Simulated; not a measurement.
Breaking the Ge1–H2 bond in GeH2 (SMILES [GeH2]) (multiplicity 1 held, fragments rigid). Energies count from the point at 1.599 Å.
Geometry at that point (charge 0, multiplicity 1):
| atom | x (Å) | y (Å) | z (Å) |
|---|---|---|---|
| Ge | 0.0066 | -0.0005 | 0.0658 |
| H | -0.1232 | -1.1290 | -1.0600 |
| H | -0.0886 | 1.1454 | -1.0458 |

R- and RO- levels are restricted; in cc, def2 and unpolarised 6-31G sets they are followed outwards from rest. U- levels take the lowest unrestricted solution at each point, which mixes spins at long bonds. The UHF determinant under U-SCS-MP2 is already spin-broken at 1.599 Å (⟨S²⟩ = 0.26), which raises the energy that this level counts from. Active spaces are followed from a long bond inwards. Curves can end on different states.

Cores are frozen in the correlated methods. Filled d and f shells under p-block atoms count as core.

Programs: an electronic-structure code with Gaussian orbitals.

```json
[
 {"level": "R-PBE/cc-pVTZ", "energy at R = 5.118 Å (kcal/mol)": "95.53"},
 {"level": "U-PBE/cc-pVTZ", "energy at R = 5.118 Å (kcal/mol)": "71.14"},
 {"level": "U-B3LYP/cc-pVTZ", "energy at R = 5.118 Å (kcal/mol)": "72.83"},
 {"level": "R-wB97X-V/cc-pVTZ", "energy at R = 5.118 Å (kcal/mol)": "___"},
 {"level": "R-SCS-MP2/cc-pVTZ", "energy at R = 5.118 Å (kcal/mol)": "96.36"},
 {"level": "U-SCS-MP2/cc-pVTZ", "energy at R = 5.118 Å (kcal/mol)": "___"},
 {"level": "R-CCSD/cc-pVTZ", "energy at R = 5.118 Å (kcal/mol)": "80.24"},
 {"level": "FIC-MRCISD on CASSCF(2,2)/cc-pVTZ", "energy at R = 5.118 Å (kcal/mol)": "71.39"},
 {"level": "FIC-MRCISD+Q on CASSCF(2,2)/cc-pVTZ", "energy at R = 5.118 Å (kcal/mol)": "72.13"}
]
```

Q: What belongs in the gaps?

A: 
- R-wB97X-V/cc-pVTZ, energy at R = 5.118 Å (kcal/mol): 134.16
- U-SCS-MP2/cc-pVTZ, energy at R = 5.118 Å (kcal/mol): 67.93

Doubts at one or more of the structures used: a restricted determinant that unrestricted orbitals would lower (R-PBE/cc-pVTZ, R-wB97X-V/cc-pVTZ, R-SCS-MP2/cc-pVTZ, R-CCSD/cc-pVTZ); a spin-contaminated determinant (U-PBE/cc-pVTZ, U-B3LYP/cc-pVTZ, U-SCS-MP2/cc-pVTZ); other coupled-cluster roots lie near (R-CCSD/cc-pVTZ); T1 above 0.05 (R-CCSD/cc-pVTZ).

At this length R-CCSD ends too high (80.24 kcal/mol, against 72.13 from FIC-MRCISD+Q), as do the other R- levels: this is a failure of these methods on a closed-shell determinant, not the bond's true energy.
